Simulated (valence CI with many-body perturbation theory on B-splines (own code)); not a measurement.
Forbidden lines of At³⁴⁺

Computed by valence CI with perturbative core correlation (CI+MBPT): five valence electrons over a frozen Dirac-Fock core [Kr] 4d10, radial functions for each j: 7 s, 7 p, 7 d, 7 f, 4 g, 2 h, with the one-electron correlation potential Σ1 (screened to all orders), the two-electron term Σ2, the three-electron term Σ3, Breit, model QED; selected single and double excitations, second order for the rest, scaled by the run's own slope (own B-spline code, finite nucleus).

No measured spectrum was set against this ion. As an estimate, large intervals hold to a few tenths of a per cent, small ones and those within an open d or f shell to about a per cent. Core correlation moves these levels by up to 6700 cm⁻¹, and in measured spectra 5 to 20 % of such shifts remained as error; rates that hang on mixing are uncertain with them. Among the levels kept, up to 670 cm⁻¹ of a level comes from second order outside the variational space, and about a tenth of that is noise between levels of different J, which matters for small intervals. Only levels of the ground parity were solved; by the run's estimate the other parity begins above the list, which can be wrong where configurations are misplaced.

Lines 51 to 100 of 120 in falling wavelength, among levels below 197720 cm⁻¹, chosen from the decays that carry over 1 % of a level's rate. Wavelengths and rates use the calculated energies. Weak lines are less certain than strong ones. Lines between different terms over intervals too small for the method are left out, as are lines whose strength nearly cancels. Where a level lies close to another of its J and parity, the split of strength between their lines is uncertain.

Levels are named by their leading jj configuration (3d3/2^4 stands for four electrons in 3d with j = 3/2), which in mixed levels can hold well under half, so a name can repeat and another be missing. Letters in brackets count levels of one name in rising energy.

```tsv
λ vac (Å)	Upper	Lower	Type	A (s⁻¹)	Branch %
2166	(4f5/2^3 4f7/2^2) J=13/2 [b]	(4f5/2^4 4f7/2) J=11/2 [b]	M1	4.03e+02	18.9
2145	(4f5/2^3 4f7/2^2) J=13/2 [c]	(4f5/2^3 4f7/2^2) J=15/2 [a]	M1	1.44e+02	4.3
2015	(4f5/2^4 4f7/2) J=11/2 [b]	(4f5/2^4 4f7/2) J=9/2 [a]	M1	1.03e+03	83.1
1954	(4f5/2^3 4f7/2^2) J=13/2 [c]	(4f5/2^4 4f7/2) J=11/2 [b]	M1	8.03e+01	2.4
1925	(4f5/2^3 4f7/2^2) J=5/2 [c]	(4f5/2^3 4f7/2^2) J=5/2 [a]	M1	5.04e+02	6.4
1905	(4f5/2^3 4f7/2^2) J=9/2 [b]	(4f5/2^4 4f7/2) J=9/2 [b]	M1	2.21e+02	9.1
1897	(4f5/2^4 4f7/2) J=5/2	(4f5/2^5) J=5/2	M1	3.49e+03	99.5
1891	(4f5/2^3 4f7/2^2) J=5/2 [a]	(4f5/2^4 4f7/2) J=3/2 [a]	M1	3.43e+03	38.3
1887	(4f5/2^3 4f7/2^2) J=9/2 [c]	(4f5/2^4 4f7/2) J=9/2 [b]	M1	1.45e+03	24.9
1870	(4f5/2^3 4f7/2^2) J=9/2 [a]	(4f5/2^4 4f7/2) J=9/2 [a]	M1	1.37e+03	15.0
1803	(4f5/2^3 4f7/2^2) J=7/2 [a]	(4f5/2^4 4f7/2) J=7/2 [b]	M1	1.89e+03	31.8
1770	(4f5/2^3 4f7/2^2) J=5/2 [d]	(4f5/2^3 4f7/2^2) J=5/2 [a]	M1	1.90e+02	4.6
1748	(4f5/2^4 4f7/2) J=3/2 [a]	(4f5/2^5) J=5/2	M1	1.87e+03	99.8
1743	(4f5/2^3 4f7/2^2) J=5/2 [a]	(4f5/2^4 4f7/2) J=5/2	M1	9.86e+02	11.0
1726	(4f5/2^3 4f7/2^2) J=17/2 [a]	(4f5/2^4 4f7/2) J=15/2	M1	3.30e+03	98.3
1719	(4f5/2^3 4f7/2^2) J=11/2 [b]	(4f5/2^4 4f7/2) J=9/2 [b]	M1	7.90e+02	33.6
1697	(4f5/2^3 4f7/2^2) J=3/2 [a]	(4f5/2^4 4f7/2) J=1/2	M1	4.97e+03	60.3
1690	(4f5/2^3 4f7/2^2) J=11/2 [a]	(4f5/2^4 4f7/2) J=9/2 [a]	M1	2.65e+03	61.0
1674	(4f5/2^4 4f7/2) J=9/2 [b]	(4f5/2^4 4f7/2) J=7/2 [a]	M1	3.67e+02	60.9
1575	(4f5/2^3 4f7/2^2) J=7/2 [b]	(4f5/2^4 4f7/2) J=7/2 [b]	M1	3.04e+02	3.7
1549	(4f5/2^3 4f7/2^2) J=5/2 [b]	(4f5/2^4 4f7/2) J=3/2 [a]	M1	1.12e+02	1.3
1526	(4f5/2^3 4f7/2^2) J=3/2 [a]	(4f5/2^4 4f7/2) J=3/2 [a]	M1	2.37e+03	28.8
1520	(4f5/2^3 4f7/2^2) J=15/2 [b]	(4f5/2^4 4f7/2) J=13/2	M1	1.82e+03	78.4
1448	(4f5/2^3 4f7/2^2) J=5/2 [b]	(4f5/2^4 4f7/2) J=5/2	M1	6.93e+03	81.2
1442	(4f5/2^3 4f7/2^2) J=5/2 [a]	(4f5/2^4 4f7/2) J=7/2 [a]	M1	3.13e+03	34.9
1428	(4f5/2^3 4f7/2^2) J=3/2 [a]	(4f5/2^4 4f7/2) J=5/2	M1	3.46e+02	4.2
1421	(4f5/2^3 4f7/2^2) J=9/2 [b]	(4f5/2^4 4f7/2) J=7/2 [b]	M1	6.33e+02	26.1
1412	(4f5/2^3 4f7/2^2) J=9/2 [c]	(4f5/2^4 4f7/2) J=7/2 [b]	M1	3.20e+03	54.7
1404	(4f5/2^3 4f7/2^2) J=1/2	(4f5/2^4 4f7/2) J=1/2	M1	1.44e+03	17.7
1401	(4f5/2^3 4f7/2^2) J=11/2 [b]	(4f5/2^4 4f7/2) J=13/2	M1	3.48e+02	14.8
1395	(4f5/2^3 4f7/2^2) J=7/2 [a]	(4f5/2^4 4f7/2) J=9/2 [a]	M1	2.34e+03	39.3
1377	(4f5/2^3 4f7/2^2) J=9/2 [b]	(4f5/2^4 4f7/2) J=11/2 [a]	M1	7.79e+02	32.1
1368	(4f5/2^3 4f7/2^2) J=9/2 [c]	(4f5/2^4 4f7/2) J=11/2 [a]	M1	1.49e+02	2.5
1364	(4f5/2^4 4f7/2) J=3/2 [b]	(4f5/2^4 4f7/2) J=1/2	M1	2.82e+01	1.9
1285	(4f5/2^3 4f7/2^2) J=1/2	(4f5/2^4 4f7/2) J=3/2 [a]	M1	6.69e+03	82.1
1277	(4f5/2^3 4f7/2^2) J=11/2 [b]	(4f5/2^4 4f7/2) J=11/2 [a]	M1	5.14e+02	21.9
1263	(4f5/2^3 4f7/2^2) J=9/2 [a]	(4f5/2^4 4f7/2) J=7/2 [a]	M1	7.59e+03	82.6
1260	(4f5/2^3 4f7/2^2) J=5/2 [c]	(4f5/2^4 4f7/2) J=7/2 [b]	M1	3.40e+03	42.9
1255	(4f5/2^3 4f7/2^2) J=7/2 [b]	(4f5/2^4 4f7/2) J=9/2 [a]	M1	1.81e+03	22.3
1251	(4f5/2^4 4f7/2) J=3/2 [b]	(4f5/2^4 4f7/2) J=3/2 [a]	M1	1.10e+03	72.3
1251	(4f5/2^3 4f7/2^2) J=13/2 [c]	(4f5/2^4 4f7/2) J=13/2	M1	4.72e+02	14.3
1234	(4f5/2^3 4f7/2^2) J=5/2 [b]	(4f5/2^4 4f7/2) J=7/2 [a]	M1	1.25e+03	14.6
1222	(4f5/2^3 4f7/2^2) J=13/2 [b]	(4f5/2^4 4f7/2) J=11/2 [a]	M1	8.28e+02	38.9
1210	(4f5/2^4 4f7/2) J=7/2 [b]	(4f5/2^5) J=5/2	M1	1.64e+02	9.0
1208	(4f5/2^3 4f7/2^2) J=13/2 [b]	(4f5/2^4 4f7/2) J=15/2	M1	1.54e+02	7.2
1191	(4f5/2^3 4f7/2^2) J=17/2 [b]	(4f5/2^4 4f7/2) J=15/2	M1	2.41e+00	7.1
1185	(4f5/2^4 4f7/2) J=3/2 [b]	(4f5/2^4 4f7/2) J=5/2	M1	1.91e+02	12.6
1171	(4f5/2^3 4f7/2^2) J=7/2 [a]	(4f5/2^4 4f7/2) J=5/2	M1	5.62e+02	9.4
1155	(4f5/2^3 4f7/2^2) J=9/2 [b]	(4f5/2^4 4f7/2) J=9/2 [a]	M1	1.00e+02	4.1
1151	(4f5/2^3 4f7/2^2) J=13/2 [c]	(4f5/2^4 4f7/2) J=11/2 [a]	M1	1.06e+02	3.2
```

Run time: the calculation behind this took 8.6 min on one thread of Intel Xeon at 2.3 GHz. The host was shared, so the time is rough.
